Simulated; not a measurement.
Values are calculated unless marked as measured or tabulated.
All-electron atom: U34+ in [Kr] 4d10 4f12.

Code: a radial shooting solver on a logarithmic mesh with Libxc functionals. Model: Dirac Kohn-Sham, PBE, spin-unpolarised, spherical densities, finite nucleus; open shells fill j = l - 1/2 first; Fermi nuclear charge, rms radius 5.8571 fm.

Energy parts (eV):
part                       energy
total                  -748015.10
kinetic                 917135.56
electron-nucleus      -1864842.05
Hartree                 211534.51
exchange-correlation    -11843.13

Orbitals (lengths in bohr, moments of r in powers of bohr; r(max) is where P^2 peaks):
orbital,occ.,eigenvalue (eV),r(max)
1s1/2,2,-116772.6,0.008131
2s1/2,2,-22708.68,0.04856
2p1/2,2,-21963.54,0.03463
2p3/2,4,-18132.96,0.04356
3s1/2,2,-6533.843,0.1369
3p1/2,2,-6190.610,0.1266
3p3/2,4,-5303.923,0.1443
3d3/2,4,-4753.516,0.1109
3d5/2,6,-4573.035,0.1156
4s1/2,2,-2419.352,0.3025
4p1/2,2,-2263.171,0.2980
4p3/2,4,-2021.326,0.3309
4d3/2,4,-1770.609,0.3173
4d5/2,6,-1724.678,0.3265
4f5/2,6,-1398.549,0.2737
4f7/2,6,-1385.859,0.2775

The highest occupied level is 4f7/2 at -1385.9 eV. The electron density at the nucleus is 6.121e+06 e/bohr^3. Summed over all electrons, <r^2> = 4.324 bohr^2, which gives a Langevin (diamagnetic) susceptibility term of -3.42 x 10^-6 cm^3/mol. For comparison, the ionisation energy in NIST's Atomic Spectra Database is 1370 eV (theoretical). In exact Kohn-Sham theory the highest level is minus the ionisation energy; the functional's error, spin-orbit coupling or QED terms that a run lacks, the filling of open shells and the uncertainty of a tabulated value can all part the two. The density falls to 0.001 e/bohr^3 at r = 1.08 bohr.

Beside tabulated values, note that spin-unpolarised runs miss the spin-polarisation part of the exchange energy of open shells.

Cost: the calculation behind this took 0.14 s of wall time on one thread (processor not recorded).
